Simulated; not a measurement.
Minus the highest occupied eigenvalue as an estimate of the ionisation energy, Hs to Hs17+. The LB94 potential has the -1/r tail that LDA and GGA lack but no energy functional. Calculated with a radial shooting solver on a logarithmic mesh with Libxc functionals: Dirac Kohn-Sham, LB94 model potential, spin-unpolarised, spherical densities, finite nucleus; open shells fill j = l - 1/2 first; Fermi nuclear charge, rms radius 5.97 fm (estimated from 0.836 A^(1/3) + 0.57 fm).

| species | configuration | HOMO | -e(HOMO) (eV) | <r> (bohr) | IE, NIST (eV) | kind |
|---|---|---|---|---|---|---|
| Hs | [Rn] 5f14 6d6 7s2 | 6d5/2 | 8.951 | 2.12 | 7.6 | semi-emp. |
| Hs+ | [Rn] 5f14 6d5 7s2 | 6d5/2 | 18.492 | 1.99 | 18.2 | semi-emp. |
| Hs2+ | [Rn] 5f14 6d5 7s1 | 6d5/2 | 28.077 | 1.92 | 29.3 | semi-emp. |
| Hs3+ | [Rn] 5f14 6d4 7s1 | 7s1/2 | 39.787 | 2.35 | 37.7 | semi-emp. |
| Hs4+ | [Rn] 5f14 6d4 | 6d3/2 | 53.335 | 1.70 | 51.2 | semi-emp. |
| Hs5+ | [Rn] 5f14 6d3 | 6d3/2 | 66.709 | 1.65 | 64.0 | semi-emp. |
| Hs6+ | [Rn] 5f14 6d2 | 6d3/2 | 80.764 | 1.60 | 78.1 | semi-emp. |
| Hs7+ | [Rn] 5f14 6d1 | 6d3/2 | 95.459 | 1.55 | 91.7 | semi-emp. |
| Hs8+ | [Rn] 5f14 | 6p3/2 | 152.06 | 1.28 | 160 | theory |
| Hs9+ | [Rn] 5f13 | 6p3/2 | 171.80 | 1.25 | 174 | theory |
| Hs10+ | [Rn] 5f12 | 6p3/2 | 192.11 | 1.22 | 206 | theory |
| Hs11+ | [Rn] 5f11 | 6p3/2 | 212.96 | 1.20 | 227 | theory |
| Hs12+ | [Rn] 5f10 | 6p3/2 | 234.33 | 1.18 | 258 | theory |
| Hs13+ | [Rn] 5f9 | 6p3/2 | 256.20 | 1.16 | 285 | theory |
| Hs14+ | [Rn] 5f8 | 6p3/2 | 278.56 | 1.14 | 314 | theory |
| Hs15+ | [Rn] 5f7 | 6p3/2 | 301.39 | 1.12 | 351 | theory |
| Hs16+ | [Rn] 5f6 | 6p3/2 | 324.68 | 1.10 | 371 | theory |
| Hs17+ | [Rn] 5f5 | 6p3/2 | 348.49 | 1.08 | 409 | theory |

Reference values: NIST Atomic Spectra Database (exp. = measured, semi-emp. = semi-empirical, theory = theoretical value adopted there). Spin polarisation and multiplet splitting are left out.

Beside tabulated values, note that spin-unpolarised runs miss the spin-polarisation part of the exchange energy of open shells.

Time and hardware: 18 timed runs behind this took 0.14 to 2.6 s of wall time each (median 0.15 s), on one thread (processor not recorded).
